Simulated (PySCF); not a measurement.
## Electron correlation in At³⁺ (astatine, charge +3)

Starting occupation: [Xe] 4f14 5d10 6s2 6p2, 6p1/2 with m_j = -1/2, +1/2. All numbers are calculated (PySCF 2.14, X2C-1e with screened-nucleus spin-orbit coupling, Gaussian nucleus, in x2c-TZVPPall-2c with one added diffuse shell each of s, p, d, f type (12s12p10d4f, 126 functions)). Frozen: [Kr] 4d10 4f14; 22 electrons correlated; the 26 highest virtual spinors left out.

MP2 pair energies summed by pair of shells (mhartree):

```tsv
pair	energy	share (%)
5d3/2-5d5/2	-119.95	21.2
5d5/2-5d5/2	-89.27	15.8
5d5/2-6s1/2	-46.59	8.2
5d3/2-5d3/2	-37.91	6.7
5d5/2-6p1/2	-30.80	5.4
5d5/2-5p3/2	-29.81	5.3
5d3/2-6s1/2	-29.05	5.1
5d3/2-5p3/2	-21.12	3.7
5d3/2-6p1/2	-19.77	3.5
6p1/2-6s1/2	-18.91	3.3
6s1/2-6s1/2	-13.97	2.5
6p1/2-6p1/2	-13.55	2.4
5d5/2-5p1/2	-13.37	2.4
5p3/2-5p3/2	-12.32	2.2
5p1/2-5p3/2	-10.10	1.8
5d5/2-5s1/2	-9.93	1.8
5d3/2-5p1/2	-8.62	1.5
5p3/2-6s1/2	-8.06	1.4
5p3/2-5s1/2	-7.04	1.2
5d3/2-5s1/2	-6.63	1.2
5p3/2-6p1/2	-5.40	1.0
5p1/2-5s1/2	-3.26	0.6
5p1/2-5p1/2	-2.82	0.5
5p1/2-6s1/2	-2.70	0.5
5s1/2-5s1/2	-2.08	0.4
5p1/2-6p1/2	-1.57	0.3
5s1/2-6s1/2	-1.03	0.2
5s1/2-6p1/2	-0.68	0.1
```

Total MP2 correlation energy: -566.32 mhartree.

The virtual space was cut to 108 spinors, which keep -562.23 of the -566.32 mhartree of MP2 correlation.

| level | correlation energy (mhartree) |
| --- | --- |
| CCSD | -526.23 |

Diagnostics: T1 = 0.0027, largest double amplitude 0.085.

Is a single reference adequate?

Mostly. T1 lies below 0.03, but a double amplitude of this size points to a near-degeneracy that CCSD handles and MP2 describes poorly.

This basis was not built for core-valence correlation, so the inner-shell part is incomplete.

Time and hardware: of two timed runs behind this, the shorter needed 2.2 s of wall time and the longer 3.7 min, on 4 threads of Intel Xeon 6975P-C. The hosts were shared with other jobs, which can slow a run. Work shared with other runs, such as the integrals, isn't counted.
